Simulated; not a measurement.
Hs3+, 105 electrons, occupied as [Rn] 5f14 6d2 7s2 7p1 (not the ground configuration).

Calculated with a radial shooting solver on a logarithmic mesh with Libxc functionals: Dirac Kohn-Sham, PBE, spin-unpolarised, spherical densities, finite nucleus; open shells fill j = l - 1/2 first; Fermi nuclear charge, rms radius 5.97 fm (estimated from 0.836 A^(1/3) + 0.57 fm).

Energy parts (hartree):
| part | energy |
|---|---|
| total | -42858.8502 |
| kinetic | 58844.5733 |
| electron-nucleus | -116393.5155 |
| Hartree | 15341.5192 |
| exchange-correlation | -651.4271 |

Orbitals (lengths in bohr, moments of r in powers of bohr):
| orbital | occ. | eigenvalue (hartree) | <r^4> |
|---|---|---|---|
| 1s1/2 | 2 | -6376.375 | 7.873e-08 |
| 2s1/2 | 2 | -1273.713 | 9.692e-06 |
| 2p1/2 | 2 | -1238.845 | 5.157e-06 |
| 2p3/2 | 4 | -914.2791 | 0.00001385 |
| 3s1/2 | 2 | -338.4750 | 0.0003470 |
| 3p1/2 | 2 | -321.6173 | 0.0002824 |
| 3p3/2 | 4 | -243.8112 | 0.0005761 |
| 3d3/2 | 4 | -217.3595 | 0.0003495 |
| 3d5/2 | 6 | -203.4576 | 0.0004208 |
| 4s1/2 | 2 | -95.39368 | 0.006579 |
| 4p1/2 | 2 | -87.25542 | 0.006393 |
| 4p3/2 | 4 | -65.42365 | 0.01185 |
| 4d3/2 | 4 | -52.70620 | 0.01140 |
| 4d5/2 | 6 | -49.04528 | 0.01329 |
| 4f5/2 | 6 | -32.31648 | 0.01128 |
| 4f7/2 | 8 | -31.25662 | 0.01212 |
| 5s1/2 | 2 | -24.63769 | 0.09906 |
| 5p1/2 | 2 | -21.08669 | 0.1099 |
| 5p3/2 | 4 | -15.03902 | 0.2050 |
| 5d3/2 | 4 | -9.85823 | 0.2850 |
| 5d5/2 | 6 | -8.98538 | 0.3370 |
| 5f5/2 | 6 | -3.00972 | 0.9263 |
| 5f7/2 | 8 | -2.84380 | 1.030 |
| 6s1/2 | 2 | -5.16862 | 1.917 |
| 6p1/2 | 2 | -3.96503 | 2.662 |
| 6p3/2 | 4 | -2.80787 | 5.672 |
| 6d3/2 | 2 | -1.43676 | 16.92 |
| 6d5/2 | 0 | -1.33733 | 20.73 |
| 7s1/2 | 2 | -1.31401 | 50.60 |
| 7p1/2 | 1 | -1.01486 | 85.49 |
| 7p3/2 | 0 | -0.82665 | 162.1 |

The highest occupied level is 7p1/2 at -27.616 eV. The configuration is held as typed, so some empty levels lie below it. The density falls to 0.001 e/bohr^3 at r = 4.05 bohr. The electron density at the nucleus is 2.46e+07 e/bohr^3.

Run on one thread of a shared host, so times are rough (Arm Neoverse V2): 0.2 s of CPU time, 0.2 s wall, 15 iterations on 2297 mesh points.
